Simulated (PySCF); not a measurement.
These 3 structures share the formula C7H9F. Level of theory: PBE0-D3(BJ)/def2-SVP geometry optimisation, gas phase (PySCF). Energies are electronic, without zero-point or thermal terms, for one conformer each. No frequencies were run at this level. Point groups hold within 0.08 Å.

**Question.** Rank from lowest to highest electronic energy at this level (kJ/mol).
A. `[CH2:1]=[C:2]1[CH2:3][C@@H:4]([F:5])/[C:6]1=[CH:7]/[CH3:8]` with C1–C2–C3–C4 -162°, C2–C3–C4–F5 -131°, C3–C4–C6–C7 -158°, C1–C2–C6–C4 161°
B. `[CH3:1][CH2:2][C:3]1=[CH:4][CH2:5][C:6]([F:7])=[CH:8]1` with C1–C2–C3–C4 -114°
C. `[CH2:1]=[CH:2]/[CH:3]=[C:4](/[F:5])[C:6](=[CH2:7])[CH3:8]` with C1–C2–C3–C4 179°, C3–C4–C6–C7 -179°

**Answer.** B (0.0), C (87.7), A (97.7).

As drawn, the highest has a four-membered ring, which the lowest lacks. Neighbours about 10 kJ/mol apart or less (C=C/C=C(/F)C(=C)C and C=C1C[C@@H](F)/C1=C/C) can change places with a better method, another conformer or zero-point energy.

```tsv
SMILES	E (Eh)	E rel (kJ/mol)	dipole (D)	point group	A, B, C (MHz)
CCC1=CCC(F)=C1	-371.29071	0.0	1.16	C1	4522, 1240, 1041
C=C/C=C(/F)C(=C)C	-371.25730	87.7	1.57	Cs	3417, 1331, 963.8
C=C1C[C@@H](F)/C1=C/C	-371.25349	97.7	1.45	C1	2591, 1839, 1128
```

Timing: 3 timed runs behind this (PBE0-D3(BJ)/def2-SVP geometry optimisation; inputs of 17 atoms) took 49 s to 3.6 min of wall time each, on one thread of Arm Neoverse V2 or Intel Xeon Platinum 8488C (where recorded). Some hosts were shared with other jobs, which can slow a run.
